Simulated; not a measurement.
Species: Pa62+. Configuration: [Ar] 3d9 4s1 4d1 (not the ground configuration).

Calculated with a radial shooting solver on a logarithmic mesh with Libxc functionals: Dirac Kohn-Sham, BLYP, spin-unpolarised, spherical densities, finite nucleus; open shells are shared between the two j in proportion to 2j + 1; Fermi nuclear charge, rms radius 5.6995 fm.

Energy parts (eV):
total: -648519.97
kinetic: 804822.18
electron-nucleus: -1544084.02
Hartree: 99348.54
exchange-correlation: -8606.67

Orbitals (lengths in bohr, moments of r in powers of bohr; <r^-3> diverges for s and p1/2):
orbital  occ.  eigenvalue (eV)  <r^-3>
1s1/2       2        -116638.4       -
2s1/2       2        -24858.43       -
2p1/2       2        -24147.55       -
2p3/2       4        -20498.82   34210
3s1/2       2        -8927.568       -
3p1/2       2        -8614.905       -
3p3/2       4        -7729.844    8989
3d3/2     3.6        -7249.463    1606
3d5/2     5.4        -7064.448    1247
4s1/2       1        -4456.188       -
4d3/2     0.4        -3799.502   601.1
4d5/2     0.6        -3732.361   459.6

The highest occupied level is 4d5/2 at -3732.4 eV. Summed over all electrons, <r^2> = 0.6140 bohr^2, which gives a Langevin (diamagnetic) susceptibility term of -0.486 x 10^-6 cm^3/mol. The density falls to 0.001 e/bohr^3 at r = 0.73 bohr.

The calculation behind this needed 0.09 s on one thread (processor not recorded).
